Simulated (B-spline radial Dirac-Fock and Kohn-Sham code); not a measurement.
Cross section and asymmetry of the 6p3/2 subshell of Th³⁺

System: Th³⁺, [Rn] 5f1. The computed 6p3/2 threshold is 45.31 eV; without correlation, outer thresholds are uncertain by 1 to 2 eV. With an open shell the threshold is an average over the terms of the final ion.

Input file task.json (cfg lists n, l and occupation; rrms is the nuclear radius in fm):

```json
{"items": [{
  "Z": 90,
  "q": 3,
  "cfg": [[1, 0, 2], [2, 0, 2], [2, 1, 6], [3, 0, 2], [3, 1, 6], [3, 2, 10], [4, 0, 2], [4, 1, 6], [4, 2, 10], [4, 3, 14], [5, 0, 2], [5, 1, 6], [5, 2, 10], [5, 3, 1], [6, 0, 2], [6, 1, 6]],
  "A": 232,
  "rrms": 5.7848,
  "do": ["binding", "quiet", "photo", "scan"],
  "hv": [21.22, 56.9, 178.0, 400, 512.0, 1253.6, 2000, 2750.0, 3830.0, 5414.7, 11700.0, 12000, 17000.0, 40000, 59200.0, 59318.2]
}]}
```

Run with: `python xray_run.py task.json out`

These are calculated numbers from a radial B-spline solver; the model is a relativistic central-field model (Hartree-Slater potential of the initial state, Latter tail, multipole expansion of the photon field, Dirac-Fock thresholds). Interchannel coupling and autoionising resonances are not included, so magnitudes near threshold are approximate.

```
kinetic energy (eV)  σ (Mb)      β
                1.5    2.19   1.86
                1.9    2.13   1.85
                2.3    2.06   1.84
                2.9    1.98   1.83
                3.7    1.89   1.81
                4.6    1.78   1.78
                5.7    1.65   1.74
                7.2    1.51   1.69
                9.0    1.35   1.63
               11.2    1.19   1.54
               14.0    1.02   1.43
               17.5   0.848   1.28
               21.9   0.690   1.10
               27.4   0.547   0.87
               34.2   0.425   0.60
               42.8   0.325   0.31
               53.5   0.248   0.03
               66.9   0.191  -0.18
               83.7   0.146  -0.29
              104.7   0.113  -0.31
              130.9  0.0883  -0.27
              163.6  0.0700  -0.17
              204.6  0.0565  -0.03
              255.8  0.0462   0.16
              319.9  0.0372   0.37
              400.0  0.0289   0.58
```

The cross section shows no minimum in this range. It is largest at the lowest energy, 2.19 Mb. β ranges from -0.31 (at 104.7 eV) to 1.86.
